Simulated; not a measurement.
Species: Mg2+. Configuration: [He] 2s2 2p4 3p2 (not the ground configuration). Method: scalar-relativistic Kohn-Sham, PBE, spin-polarised, spherical densities, finite nucleus; open shells are filled with parallel spins first; Fermi nuclear charge, rms radius 3.057 fm; computed with a radial shooting solver on a logarithmic mesh with Libxc functionals.

Normalised radial functions P(r) = r R(r), r in bohr:

```
   r/bohr * 1s down, o 2p down (the largest magnitude, 2.49, reaches the edge; | marks zero, & curves that meet)
 0.005981 o         *
 0.006744 o          *
 0.007543 o           *
 0.008505 o             *
 0.009589 o              *
  0.01081 o                *
  0.01219 o                  *
  0.01374 o                    *
   0.0155 o                      *
  0.01747 o                        *
   0.0197 o                           *
  0.02204 |o                            *
  0.02484 |o                               *
  0.02801 |o                                  *
  0.03158 |o                                     *
  0.03561 |o                                       *
  0.04015 | o                                         *
  0.04527 | o                                            *
  0.05104 |  o                                             *
  0.05755 |  o                                                *
  0.06437 |   o                                                *
  0.07258 |   o                                                 *
  0.08183 |    o                                                 *
  0.09226 |     o                                                *
    0.104 |       o                                             *
   0.1173 |        o                                          *
   0.1322 |          o                                     *
   0.1491 |           o                                 *
   0.1681 |             o                          *
    0.188 |               o                    *
    0.212 |                 o             *
    0.239 |                   o     *
   0.2695 |                    *o
   0.3039 |               *       o
   0.3426 |           *            o
   0.3863 |       *                 o
   0.4356 |    *                     o
   0.4911 |  *                       o
   0.5493 | *                       o
   0.6193 |*                       o
   0.6983 |*                     o
   0.7873 *                   o
   0.8877 *                 o
    1.001 *              o
    1.128 *           o
    1.272 *        o
    1.435 *     o
    1.605 *   o
    1.809 *  o
     2.04 * o
      2.3 *o
    2.593 &
    2.924 &
    3.297 &
    3.717 &
    4.191 &
    4.687 &
    5.285 &
    5.959 &
    6.719 &
    7.575 &
```

1s down: eigenvalue -1327.8 eV, 0 radial nodes, <r> = 0.130 bohr, 90 % of the charge inside 0.233 bohr. 2p down: eigenvalue -97.319 eV, 0 radial nodes, <r> = 0.620 bohr, 90 % of the charge inside 1.03 bohr.

Cost: the calculation behind this took 0.11 s of wall time on one thread (processor not recorded).
